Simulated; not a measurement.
Species: Pa2.25+. Configuration: [Rn] 5f(up 1, down 1) 7s(up 0.5, down 0.25) (fractional occupations, a model configuration). Calculated with a radial shooting solver on a logarithmic mesh with Libxc functionals: scalar-relativistic Kohn-Sham, LDA (Slater exchange, Perdew-Wang correlation), spin-polarised, spherical densities, finite nucleus; Fermi nuclear charge, rms radius 5.6995 fm.

Unscreened Slater integrals over Kohn-Sham orbitals (hartree). They are taken over the spin-up orbitals.

\begin{tabular}{lr}
integral & value \\ \hline
F0(7s,7s) & 0.25957 \\
F0(7s,5f) & 0.31965 \\
G3(7s,5f) & 0.028954 \\
F0(7s,6p) & 0.31138 \\
G1(7s,6p) & 0.035235 \\
F0(5f,5f) & 0.60470 \\
F2(5f,5f) & 0.29541 \\
F4(5f,5f) & 0.19031 \\
F6(5f,5f) & 0.13869 \\
F0(5f,6p) & 0.52897 \\
F2(5f,6p) & 0.24909 \\
G2(5f,6p) & 0.18590 \\
G4(5f,6p) & 0.13390 \\
F0(6p,6p) & 0.48983 \\
F2(6p,6p) & 0.26824 \\
\end{tabular}

Derived for the open shells (J is the average intra-shell exchange parameter used in DFT+U). 5f: F4/F2 = 0.644, F6/F2 = 0.469, J = (286 F2 + 195 F4 + 250 F6)/6435 = 0.02428 hartree.

Run time: the calculation behind this took 0.36 s on one thread (processor not recorded).
